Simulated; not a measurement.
Mulliken charges of C3H4BrF, SMILES `FC/C=C\Br` from B3LYP/def2-TZVPP (PBE0-D4/def2-TZVP geometry).

| atom | x (Å) | y (Å) | z (Å) | charge (e) |
| --- | --- | --- | --- | --- |
| F1 | -0.977 | 0.633 | -1.911 | -0.247 |
| C2 | -0.582 | 0.776 | -0.593 | 0.132 |
| C3 | -0.208 | -0.550 | -0.039 | -0.167 |
| C4 | 0.757 | -0.805 | 0.827 | -0.094 |
| Br5 | 1.897 | 0.505 | 1.554 | -0.055 |
| H6 | 0.255 | 1.478 | -0.557 | 0.090 |
| H7 | -1.426 | 1.205 | -0.041 | 0.082 |
| H8 | -0.810 | -1.390 | -0.377 | 0.126 |
| H9 | 0.968 | -1.795 | 1.206 | 0.132 |

**Question.** By hand: the dipole of these point charges (1 e Å = 4.8032 D).

**Answer.** Σ q r = (-0.045, -0.094, 0.295) e Å, of length 0.313 e Å = 1.50 D.

**Question.** How does the dipole of the full density compare? (Estimate.)

**Answer.** Computed: (-0.080, -0.147, 0.230) e Å, 1.37 D; the point charges give 1.09 times that, at 17° from its direction.

Point charges leave out the atoms' own dipoles, such as those of lone pairs, and Mulliken's split depends on the basis, so the close match here is no proof of good charges.

B3LYP here is the variant with VWN-RPA as its local correlation; programs differ in this.

Wall-clock times of runs on this molecule (9 atoms): PBE0-D4/def2-TZVPP single point, 2.9 s; PBE0-D4/def2-TZVP relaxation, 43 s. They ran on 4 threads of Arm Neoverse V2. The hosts were shared with other jobs. The program was a development build.
